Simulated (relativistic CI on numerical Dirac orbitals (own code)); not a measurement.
Electric-dipole transitions in Fl111+

Method of calculation: Dirac-Coulomb-Breit CI, orbitals from a KLI potential per configuration, a model potential for QED, unscaled Slater integrals (own radial code, finite nucleus).

Configuration list (outside the closed core 1s2): 2s, 2p, 3s, 3p, 3d, 4s, 4p, 4d, 4f, 5s, 5p, 5d, 5f, 5g, 6s, 6p, 6d. Levels of other configurations are missing.

| λ vac (Å) | Lower | Upper | A (s⁻¹) | E lower (eV) | E upper (eV) |
| --- | --- | --- | --- | --- | --- |
| 0.3312 | 2p 2P°_1/2 [2] | 3d 2D_3/2 [7] | 1.09e+16 | 258.8 | 37693.8 |
| 0.3666 | 2s 2S_1/2 [1] | 3p 2P°_1/2 [5] | 6.75e+15 | 0.0 | 33820.6 |
| 0.3682 | 2p 2P°_3/2 [3] | 4d 2D_5/2 [14] | 3.26e+15 | 13207.3 | 46881.8 |
| 0.4904 | 2p 2P°_3/2 [3] | 3d 2D_5/2 [8] | 9.86e+15 | 13207.3 | 38491.2 |
| 0.9388 | 2s 2S_1/2 [1] | 2p 2P°_3/2 [3] | 1.19e+15 | 0.0 | 13207.3 |
| 0.9447 | 3d 2D_3/2 [7] | 5f 2F°_5/2 [20] | 7.67e+14 | 37693.8 | 50817.4 |
| 0.9993 | 3d 2D_5/2 [8] | 5f 2F°_7/2 [23] | 7.18e+14 | 38491.2 | 50898.5 |
| 1.3491 | 3p 2P°_3/2 [6] | 4d 2D_5/2 [14] | 1.08e+15 | 37691.3 | 46881.8 |
| 1.3495 | 3d 2D_3/2 [7] | 4f 2F°_5/2 [13] | 2.19e+15 | 37693.8 | 46880.9 |
| 1.4506 | 3d 2D_5/2 [8] | 4f 2F°_7/2 [15] | 2.15e+15 | 38491.2 | 47038.1 |
| 1.7136 | 3p 2P°_3/2 [6] | 4s 2S_1/2 [9] | 6.99e+14 | 37691.3 | 44926.5 |
| 2.8976 | 4p 2P°_3/2 [11] | 5d 2D_5/2 [21] | 2.16e+14 | 46539.0 | 50817.9 |
| 2.8989 | 4d 2D_3/2 [12] | 5f 2F°_5/2 [20] | 3.87e+14 | 46540.5 | 50817.4 |
| 3.0861 | 4f 2F°_5/2 [13] | 5g 2G_7/2 [22] | 6.69e+14 | 46880.9 | 50898.4 |
| 3.0867 | 4d 2D_5/2 [14] | 5f 2F°_7/2 [23] | 4.06e+14 | 46881.8 | 50898.5 |
| 3.1630 | 3s 2S_1/2 [4] | 3p 2P°_3/2 [6] | 1.94e+14 | 33771.5 | 37691.3 |
| 3.1730 | 4f 2F°_7/2 [15] | 5g 2G_9/2 [24] | 6.67e+14 | 47038.1 | 50945.5 |
| 3.2011 | 3p 2P°_1/2 [5] | 3d 2D_3/2 [7] | 1.36e+14 | 33820.6 | 37693.8 |
| 3.7614 | 4p 2P°_3/2 [11] | 5s 2S_1/2 [16] | 2.25e+14 | 46539.0 | 49835.1 |
| 5.3408 | 5p 2P°_3/2 [18] | 6d 2D_5/2 [29] | 6.24e+13 | 50641.9 | 52963.4 |
| 7.0386 | 5p 2P°_3/2 [18] | 6s 2S_1/2 [25] | 8.77e+13 | 50641.9 | 52403.4 |
| 7.6890 | 4s 2S_1/2 [9] | 4p 2P°_3/2 [11] | 4.68e+13 | 44926.5 | 46539.0 |
| 7.7632 | 4p 2P°_1/2 [10] | 4d 2D_3/2 [12] | 4.08e+13 | 44943.4 | 46540.5 |
| 15.368 | 5s 2S_1/2 [16] | 5p 2P°_3/2 [18] | 1.50e+13 | 49835.1 | 50641.9 |
| 15.500 | 5p 2P°_1/2 [17] | 5d 2D_3/2 [19] | 1.41e+13 | 49842.9 | 50642.8 |
| 27.052 | 6s 2S_1/2 [25] | 6p 2P°_3/2 [27] | 5.88e+12 | 52403.4 | 52861.7 |
| 27.271 | 6p 2P°_1/2 [26] | 6d 2D_3/2 [28] | 5.66e+12 | 52407.7 | 52862.3 |
| 36.165 | 4p 2P°_3/2 [11] | 4d 2D_5/2 [14] | 5.51e+11 | 46539.0 | 46881.8 |
| 70.476 | 5p 2P°_3/2 [18] | 5d 2D_5/2 [21] | 2.05e+11 | 50641.9 | 50817.9 |
| 121.97 | 6p 2P°_3/2 [27] | 6d 2D_5/2 [29] | 8.73e+10 | 52861.7 | 52963.4 |

Terms are leading LS components. Brackets give the number of a level in order of energy, since labels repeat. The list gives strong lines, with weight on those to low levels, without lines whose two gauges differ by over a factor of 2.5. Levels whose partners in the same complex of configurations lie outside the list can be far off, and so can their lines. Rates are taken at the computed energies, electric ones in the length gauge.

At this charge energies of transitions that change n are usually good to better than 1 %, and those within a shell (Δn = 0) to a few per cent.

From the table, what is the radiative lifetime of 4d 2D_5/2?

The listed rates from this level add up to about 4.33e+15 s⁻¹, 98 % of its decay; with all channels τ = 2.26e-16 s.

The calculation behind this took 2.1 s of wall time on one thread (processor not recorded).
